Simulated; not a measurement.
Program: an electronic-structure code. Geometries: PBE0-D4/def2-TZVP. ΔE: electronic, gas phase. CCSD(T)/CBS is the MP2 limit (def2-TZVPP, def2-QZVPP) plus CCSD(T) − MP2 in def2-TZVPP, frozen cores. This one scheme is used for every species. Functionals use def2-TZVPP. B3LYP here is the variant with VWN-RPA as its local correlation; programs differ in this. def2 core potentials past Kr. For Sn outer-core shells are correlated without core-valence functions, which leaves a few kJ/mol of doubt a bond. Each species was taken in one conformer, which may not be the lowest.

Reaction (formal hydrolysis of the Sn–Al bond): `[CH3][SnH]([OH])[AlH2]` + H₂O → `[CH3][SnH]([OH])[OH]` + `[AlH3]`

```tsv
level	ΔE (kJ/mol)	difference from CCSD(T)/CBS
B3LYP-D4	4.1	-1.7
ωB97X-V	-2.3	-8.1
SCS-MP2/def2-TZVPP	-3.5	-9.3
CCSD/def2-TZVPP	3.9	-1.9
CCSD(T)/def2-TZVPP	3.8	-2.0
HF/def2-QZVPP	-9.6	-15.4
SCS-MP2/def2-QZVPP	-3.0	-8.8
HF/CBS(def2)	-9.8	-15.6
MP2/CBS(def2)	3.8	-2.0
CCSD/CBS(def2)	5.9	0.1
CCSD(T)/CBS	5.8	0
```

Largest T1 diagnostic among the species: 0.013.

In def2-TZVPP, CCSD(T) changes the Hartree–Fock value by +11.8 kJ/mol (the triples alone add −0.1 kJ/mol) and MP2 changes it by +9.8 kJ/mol.

CCSD(T)/CBS has its own doubt, a few kJ/mol and more with outer-core shells, so smaller differences from it don't rank the levels.

Wall times of runs on species here (3 to 11 atoms): PBE0-D4/def2-TZVPP single point (4 runs), 0.2 to 3.4 s each; CCSD(T)/def2-TZVPP single point (4 runs), 0.3 s to 3.7 min each. They ran on 2 to 4 threads of Arm Neoverse V1 (where recorded). Some hosts were shared, so the times are rough. The program was a development build.
